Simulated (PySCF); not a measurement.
H$_{3}$Sn (SMILES [SnH3]), doublet, geometry from GFN2-xTB (such geometries of metal compounds can be far from the true shape) (the spin is typed, not shown lowest) (all electrons, no relativity).

PySCF was given this input:
```python
from pyscf import gto, scf, dft

mol = gto.Mole()
mol.atom = '''
    Sn    0.04084427    0.00898098   -0.01840899
    H     0.03066635   -0.56882075    1.68073856
    H    -1.12406631    1.37170506    0.06541975
    H    -0.94881348   -1.25193342   -0.82570895
'''
mol.basis = 'sto-3g'
mol.spin = 1
mol.verbose = 4
mol.build()

mf = dft.UKS(mol)
mf.xc = 'camb3lyp'
mf.kernel()
```

Predict the number of basis functions from CAMB3LYP/STO-3G (PySCF).

30

Predict the dipole moment from CAMB3LYP/STO-3G.

1.39 D

Give the total energy at the level CAMB3LYP/STO-3G.

-5967.2242 Eh

Estimate the nuclear repulsion energy that CAMB3LYP/STO-3G returns for this input.

44.7994 Eh

These values belong to the state on which the SCF converged, which isn't shown to be the lowest.
